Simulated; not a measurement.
Geometry optimisation, UHF/def2-SVP.

Input file:

```yaml
crystal:
  periodic: [false, false, false]
  atoms:
    - { symbol: Hf, position_ang: [0.0, 0.0, 0.0] }
    - { symbol: F, position_ang: [0.0, 0.0, 2.23] }
    - { symbol: O, position_ang: [1.952, 0.0, -0.6893] }
    - { symbol: H, position_ang: [2.2684, -0.9521, -0.806] }
    - { symbol: O, position_ang: [-0.975, 1.6891, -0.6893] }
    - { symbol: H, position_ang: [-1.9328, 1.4584, -0.9117] }
    - { symbol: Cl, position_ang: [-1.1869, -2.0563, -0.8392] }
    - { symbol: O, position_ang: [0.0, 0.0, 3.76] }
    - { symbol: H, position_ang: [-0.5144, -0.8011, 4.0971] }
magnetization:
  spin_polarized: true
  initial_magnetization: 1
basis:
  gaussian: { orbitals: def2-SVP }
hamiltonian:
  xc: hf
relax:
  f_tol: 0.15
  max_steps: 25
  restrain:
    - { distance: [1, 7], at: 2.43, k: 30.0 }
    - { distance: [0, 1], at: 1.98, k: 30.0 }
output:
  orbitals: {}
```

Command:

```bash
$ dft run input.yaml --threads 4 --pin off --max-ram 5120MiB --backend cpu --events-out ev --progress --plain --runs-dir out
```

Q: Where does it end, and by what steps?

A: The run ended unconverged. The restraints hold the end off the free minimum; the threshold counts their pulls, which the force column leaves out. Restrained pairs: F2–O8 (1.53 → 2.46 Å), Hf1–F2 (2.23 → 1.97 Å). After 24 steps the energy has fallen by 6.062 eV (the restraints' own energy left out); F2 moved furthest, 1.59 Å. The start is strongly strained (largest force component 17 eV/Å).

```json
{"step": "0", "energy less start (eV)": "0.0000", "largest force component (eV/Å)": "16.531", "accepted": "yes"}
{"step": "1", "energy less start (eV)": "-3.7670", "largest force component (eV/Å)": "6.151", "accepted": "yes"}
{"step": "2", "energy less start (eV)": "-5.0619", "largest force component (eV/Å)": "1.255", "accepted": "yes"}
{"step": "3", "energy less start (eV)": "-5.3457", "largest force component (eV/Å)": "1.983", "accepted": "yes"}
{"step": "4", "energy less start (eV)": "-5.5399", "largest force component (eV/Å)": "1.038", "accepted": "yes"}
{"step": "5", "energy less start (eV)": "-5.7108", "largest force component (eV/Å)": "1.102", "accepted": "yes"}
{"step": "6", "energy less start (eV)": "-5.7362", "largest force component (eV/Å)": "1.115", "accepted": "yes"}
{"step": "7", "energy less start (eV)": "-5.8309", "largest force component (eV/Å)": "1.161", "accepted": "yes"}
{"step": "8", "energy less start (eV)": "-5.8420", "largest force component (eV/Å)": "1.160", "accepted": "yes"}
{"step": "9", "energy less start (eV)": "-5.8549", "largest force component (eV/Å)": "1.099", "accepted": "yes"}
{"step": "10", "energy less start (eV)": "-5.8464", "largest force component (eV/Å)": "1.615", "accepted": "no"}
{"step": "11", "energy less start (eV)": "-5.8658", "largest force component (eV/Å)": "1.081", "accepted": "yes"}
{"step": "12", "energy less start (eV)": "-5.8794", "largest force component (eV/Å)": "1.043", "accepted": "yes"}
{"step": "13", "energy less start (eV)": "-5.8900", "largest force component (eV/Å)": "1.012", "accepted": "no"}
{"step": "14", "energy less start (eV)": "-5.8850", "largest force component (eV/Å)": "1.011", "accepted": "yes"}
{"step": "15", "energy less start (eV)": "-5.8915", "largest force component (eV/Å)": "1.010", "accepted": "yes"}
{"step": "16", "energy less start (eV)": "-5.9004", "largest force component (eV/Å)": "0.976", "accepted": "yes"}
{"step": "17", "energy less start (eV)": "-5.9173", "largest force component (eV/Å)": "0.920", "accepted": "yes"}
{"step": "18", "energy less start (eV)": "-5.9249", "largest force component (eV/Å)": "0.866", "accepted": "yes"}
{"step": "19", "energy less start (eV)": "-5.9422", "largest force component (eV/Å)": "0.770", "accepted": "yes"}
{"step": "20", "energy less start (eV)": "-5.9325", "largest force component (eV/Å)": "1.591", "accepted": "no"}
{"step": "21", "energy less start (eV)": "-5.9584", "largest force component (eV/Å)": "0.765", "accepted": "yes"}
{"step": "22", "energy less start (eV)": "-5.9713", "largest force component (eV/Å)": "0.722", "accepted": "yes"}
{"step": "23", "energy less start (eV)": "-6.0107", "largest force component (eV/Å)": "0.756", "accepted": "yes"}
{"step": "24", "energy less start (eV)": "-6.0618", "largest force component (eV/Å)": "0.859", "accepted": "yes"}
```

```xyz
9
Properties=species:S:1:pos:R:3
Hf -0.271 -0.503 0.195
F -0.765 -1.352 1.898
O 1.620 -0.402 -0.078
H 2.543 -0.279 -0.201
O -1.141 1.183 -0.089
H -1.496 2.040 -0.240
Cl -1.147 -2.011 -1.449
O 0.530 0.512 2.836
H -0.261 0.150 3.280
```

Run time: 70 s on 4 threads of Arm Neoverse V1, on a shared host, peak memory 0.34 GiB.
